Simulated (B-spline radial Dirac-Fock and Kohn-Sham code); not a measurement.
**EELS cross sections of the Lr N1 edge**

System: the free lawrencium atom, 1s2 2s2 2p6 3s2 3p6 3d10 4s2 4p6 4d10 4f14 5s2 5p6 5d10 5f14 6s2 6p6 7s2 7p1. The computed values come from a B-spline atomic structure program: the first Born approximation with generalised oscillator strengths from a Dirac-Hartree-Slater potential (longitudinal and transverse terms; continuum final states only, so no white lines or fine structure). The edge is taken at 2155.6 eV (orbital energy of the model).

Input of the calculation (task.json; shells as n, l, electrons):

```json
{"items": [{
  "Z": 103,
  "q": 0,
  "cfg": [[1, 0, 2], [2, 0, 2], [2, 1, 6], [3, 0, 2], [3, 1, 6], [3, 2, 10], [4, 0, 2], [4, 1, 6], [4, 2, 10], [4, 3, 14], [5, 0, 2], [5, 1, 6], [5, 2, 10], [5, 3, 14], [6, 0, 2], [6, 1, 6], [7, 0, 2], [7, 1, 1]],
  "A": 266,
  "rrms": 5.9465,
  "do": "eels",
  "beams": [[60, 5], [60, 10], [60, 20], [60, 50], [80, 5], [80, 100], [100, 10], [100, 20], [100, 50], [120, 100], [200, 5], [200, 100], [300, 5], [300, 50]]
}]}
```

Run with: `python xray2_run.py task.json out`

Partial cross sections σ(β, Δ) in barn, integrated over a window Δ above the edge and up to the collection semi-angle β, for parallel illumination:

```
E₀ (kV)  β (mrad)  Δ = 25 eV  Δ = 50 eV  Δ = 100 eV  Δ = 200 eV  Δ = 300 eV
     60         5      0.144      0.283       0.541       0.995        1.38
     60        10      0.530       1.04        2.00        3.69        5.13
     60        20       1.65       3.26        6.28        11.7        16.3
     60        50       4.86       9.64        18.8        35.5        50.3
     80         5      0.192      0.377       0.723        1.33        1.84
     80       100       7.97       16.0        31.8        63.0        91.8
    100        10      0.802       1.58        3.03        5.62        7.84
    100        20       2.05       4.05        7.83        14.7        20.6
    100        50       4.72       9.40        18.4        35.1        50.0
    120       100       7.18       14.4        28.8        58.2        85.7
    200         5          ?          ?           ?           ?           ?
    200       100       6.31       12.7        25.3        52.3        78.1
    300         5      0.704       1.39        2.67        4.97        6.96
    300        50       4.31       8.65        17.2        33.9        49.4
```

Q: Give the row for 200 kV and 5 mrad.

A: 0.476 b for 25 eV, 0.937 b for 50 eV, 1.80 b for 100 eV, 3.33 b for 200 eV, 4.63 b for 300 eV.
